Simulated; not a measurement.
The gradient vanishes at this geometry of C2H7AlO (point group Cs).

```xyz
11

C     -1.3033     0.9340    -0.1688
C     -0.6902    -0.2172     0.5989
O      0.5895    -0.5021     0.1506
Al     2.1199    -0.8350    -0.3874
H     -1.3670     0.6953    -1.2329
H     -2.3112     1.1440     0.1979
H     -0.7000     1.8373    -0.0530
H     -1.3217    -1.1088     0.4931
H     -0.6571     0.0288     1.6682
H      3.3413    -0.0936     0.2929
H      2.3001    -1.8825    -1.5596
```
Charge 0, spin multiplicity 1.

Task: Is this stationary point a minimum or a saddle point for PBE0-D3(BJ)/def2-TZVP, restricted? Give the evidence from the Hessian.

Result: First-order saddle, 122i cm⁻¹. Modes (cm⁻¹): 122i, 22, 65, 270, 409, 547, 614, 656, 801, 808, 964, 1112, 1180, 1308, 1316, 1390, 1417, 1475, 1490, 1519, 1936, 1936, 3007, 3036, 3049, 3128, 3131. The lowest imaginary mode moves mainly H9, H8, H10, H11, O3. Stepping along it and relaxing lowers the energy by 1.90 kcal/mol: the bonds are kept (that point against this one: sorted bond angles differing by up to 46°), and the point group is then C1 (minimum). The finite-difference Hessian keeps the D3 coordination weights fixed.
